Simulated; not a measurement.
Results of a calculation; reference values are marked as such.
Fm I, 100 electrons, occupied as [Rn] 5f12 7s2. Code: a radial shooting solver on a logarithmic mesh with Libxc functionals. Model: Dirac Kohn-Sham, PBE, spin-unpolarised, spherical densities, finite nucleus; open shells fill j = l - 1/2 first; Fermi nuclear charge, rms radius 5.89 fm (estimated from 0.836 A^(1/3) + 0.57 fm).

Normalised radial functions P(r) = r R(r) (large component), r in bohr:

r,6s1/2,5f5/2
0.0005003,0.0588,0.0000
0.000689,0.0717,0.0000
0.0009565,0.0869,0.0000
0.001317,0.1032,0.0000
0.001814,0.1200,0.0000
0.002498,0.1354,0.0000
0.003468,0.1463,0.0000
0.004776,0.1467,0.0000
0.006577,0.1299,0.0001
0.009057,0.0876,0.0002
0.01257,0.0125,0.0006
0.01731,-0.0859,0.0018
0.02384,-0.1810,0.0052
0.03284,-0.2162,0.0144
0.04558,-0.1227,0.0382
0.06277,0.0967,0.0909
0.08645,0.2908,0.1925
0.119,0.2049,0.3474
0.1653,-0.2006,0.5067
0.2276,-0.4139,0.5223
0.3134,0.0128,0.2480
0.4316,0.5707,-0.2952
0.5992,0.2790,-0.8389
0.8251,-0.6369,-1.0322
1.136,-1.0817,-0.8709
1.565,-0.7874,-0.5692
2.172,-0.3098,-0.2996
2.992,-0.0684,-0.1347
4.12,-0.0074,-0.0510
5.673,-0.0003,-0.0151
7.876,0.0000,-0.0030
10.85,0.0000,-0.0004

6s1/2: eigenvalue -59.363 eV, 5 radial nodes at r = 0.0131, 0.0553, 0.143, 0.312, 0.664 bohr, <r> = 1.26 bohr, 90 % of the charge inside 1.79 bohr. 5f5/2: eigenvalue -5.860 eV, 1 radial node at r = 0.367 bohr, <r> = 1.10 bohr, 90 % of the charge inside 1.79 bohr.

Run time: the calculation behind this took 0.28 s of wall time on one thread (processor not recorded).
